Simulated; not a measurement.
C5H12Si, SMILES C[C@H]1CC[Si@@H]1C.

Geometry optimised at PBE0-D3(BJ)/def2-SVP. The structure was generated by enumeration; whether it is a known compound was not checked.

Two levels are set side by side: PBE/def2-SVPD and PBE0/def2-SVPD. Energy differences of separate SCF runs at the same geometry; the states with an electron removed or added have multiplicity 2 and 2. Differences are taken from unrounded values.

```
quantity                           PBE0
---------------------------------  ----
vertical ionisation energy (eV)    9.19
vertical singlet–triplet gap (eV)  6.51
```

What does PBE give, and how far is it from PBE0? (Estimate from the structure and the level; the computed values follow.)


```tsv
quantity	PBE	PBE minus PBE0
vertical ionisation energy (eV)	8.89	-0.30
vertical singlet–triplet gap (eV)	6.12	-0.40
```
